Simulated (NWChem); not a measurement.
```json
[
 {"": "A", "SMILES": "[OH][Bi]([OH])[F]", "formula": "BiH2O2F", "geometry optimised at": "PBE0/def2-SVP"},
 {"": "B", "SMILES": "[CH3][In]([NH2])[OH]", "formula": "CH6InNO", "geometry optimised at": "PBE0/def2-SVP"},
 {"": "C", "SMILES": "[CH3][Ga]([NH2])[OH]", "formula": "CH6GaNO", "geometry optimised at": "PBE0/def2-SVP"},
 {"": "D", "SMILES": "[F][Sb]([OH])[OH]", "formula": "SbH2O2F", "geometry optimised at": "PBE0/def2-SVP"}
]
```

Task: Rank by lowest singlet excitation energy, lowest first, as NWChem gives it at PBE0/def2-SVPD, TDA; def2 core potentials past Kr. Flexible species stand in one conformer each, which need not be the lowest.

Result: B (4.94 eV), C (5.64 eV), A (5.91 eV), D (6.19 eV)
